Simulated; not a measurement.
Reaction (hydrogenolysis of the Si–O bond): `CO[SiH](N)S` + H₂ → `N[SiH2]S` + CH₃OH

Program: an electronic-structure code. Geometries: PBE0-D4/def2-TZVP. ΔE: electronic, gas phase. CCSD(T)/CBS adds triple-zeta CCSD(T) − MP2 to the extrapolated MP2 energy (def2 sets, frozen cores). This one scheme is used for every species. Each species was taken in one conformer, which may not be the lowest.

`CO[SiH](N)S`:

Cartesian coordinates in Å:
```
C 1.988 0.548 0.287
O 0.978 -0.428 0.161
Si -0.621 -0.074 0.112
N -1.613 -1.449 0.105
S -0.904 1.011 -1.708
H 1.787 1.233 1.118
H 2.089 1.136 -0.631
H 2.933 0.037 0.479
H -0.978 0.738 1.302
H -1.787 -1.963 0.955
H -1.667 -2.038 -0.710
H -2.204 1.248 -1.469
```

H₂:

Z-matrix (Å, degrees):
```
H
H 1 0.746
```

`N[SiH2]S`:

Cartesian coordinates in Å:
```
N -0.084 1.050 -0.968
Si 0.411 -0.104 0.187
S -1.147 -1.529 0.595
H 0.180 0.950 -1.933
H -0.930 1.585 -0.861
H 0.744 0.515 1.495
H 1.611 -0.757 -0.391
H -0.784 -1.711 1.875
```

CH₃OH:

Z-matrix (Å, degrees):
```
C
O 1 1.409
H 1 1.097 2 112.4
H 1 1.090 2 107.0 3 -118.5
H 1 1.097 2 112.4 3 123.0
H 2 0.959 1 108.5 3 -61.6
```

```csv
species,MP2/CBS(def2) energy (Eh)
`CO[SiH](N)S`,-859.01098
H₂,-1.16771
`N[SiH2]S`,-744.55536
CH₃OH,-115.58363
```

Task: Work out ΔE.

Result: ΔE = (-744.55536) + (-115.58363) − (-859.01098) − (-1.16771) = 0.03970 Eh = +24.9 kcal/mol. CCSD(T)/CBS gives +23.1 kcal/mol.

Largest T1 diagnostic among the species: 0.011.

The D4 term adds +3.1 kcal/mol with B3LYP and +1.7 kcal/mol with PBE0; it sums over pairs of atoms, weighted by their polarisabilities, and B3LYP, whose exchange is more repulsive, gets the larger term. In def2-TZVPP, CCSD(T) changes the Hartree–Fock value by +3.3 kcal/mol (the triples alone add +0.9 kcal/mol) and MP2 changes it by +5.1 kcal/mol.

B3LYP here is the variant with VWN-RPA as its local correlation; programs differ in this.

Wall times of runs on species here (2 to 12 atoms): PBE0-D4/def2-TZVPP single point (4 runs), 0.05 to 2.8 s each; PBE0-D4/def2-TZVP relaxation (4 runs), 0.15 to 58 s each; CCSD(T)/def2-TZVPP single point (4 runs), 0.1 to 59 s each; PBE0-D4/def2-TZVP vibrational analysis (4 runs), 0.15 to 75 s each. They ran on 2 to 4 threads of AMD EPYC 9R45 or Arm Neoverse V1 (where recorded). Some hosts were shared, and the program was a development build.
